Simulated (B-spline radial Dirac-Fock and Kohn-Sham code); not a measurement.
## Binding energies of Hs⁶⁵⁺

System: hassium as Hs⁶⁵⁺, [Kr] 4d7 (predicted ground configuration); nuclear rms radius 5.9666 fm (A = 269).

Calculated with a radial finite-basis atomic code, using relaxed Dirac-Fock hole states (ΔSCF) with Breit and QED corrections and a finite nucleus. The model has no electron correlation. Energies are counted from the vacuum level. Subshells whose hole state is unreliable or did not converge are left out.

All terms are in eV, carry their sign (relaxation lowers the binding energy) and add up to the binding energy; ⟨r⟩ is the mean radius of the orbital in the initial state.

```csv
subshell,−ε (Koopmans),relaxation,Breit,QED,binding energy,⟨r⟩ (bohr)
1s,178353.1,-83.15,-860.41,-460.89,176948.6,0.011
2s,38905.5,-34.11,-119.99,-85.68,38665.7,0.043
2p1/2,37867.2,-41.31,-198.00,-15.34,37612.6,0.034
2p3/2,29022.2,-31.19,-90.45,-12.74,28887.8,0.047
3s,13142.9,-9.75,-27.43,-20.04,13085.7,0.113
3p1/2,12667.4,-11.25,-44.23,-4.21,12607.7,0.105
3p3/2,10480.3,-8.12,-19.72,-3.92,10448.6,0.126
3d5/2,9378.6,-9.79,-12.59,0.20,9356.4,0.114
4s,6026.6,-1.68,-9.03,-6.50,6009.4,0.230
4p1/2,5800.1,-1.91,-14.10,-1.31,5782.8,0.225
4p3/2,5075.4,-1.35,-6.11,-1.33,5066.6,0.257
4d,4669.4,-1.48,-4.44,0.13,4663.6,0.253
```

For the deepest level, K (1s), the Breit terms make up -0.486 % of the binding energy, QED -0.260 % and orbital relaxation -0.047 %.

Spin-orbit splittings: 2p 8724.8 eV, 3p 2159.2 eV, 4p 716.2 eV.

Going to the tabulated ground configuration of the next ion removes an electron from N4,5 (4d), computed at 4663.6 eV. NIST lists 4610 ± 30 eV as the ionisation energy of this species (theoretical), -53.56 eV from the computed value. Where a p, d or f shell is open in either ion the computed value averages over both j values and all terms, while the table refers to the lowest levels; that difference holds spin-orbit splitting (largest in heavy or highly charged ions), term energies where several electrons share open shells, and correlation, and it can reach 10 % or more.
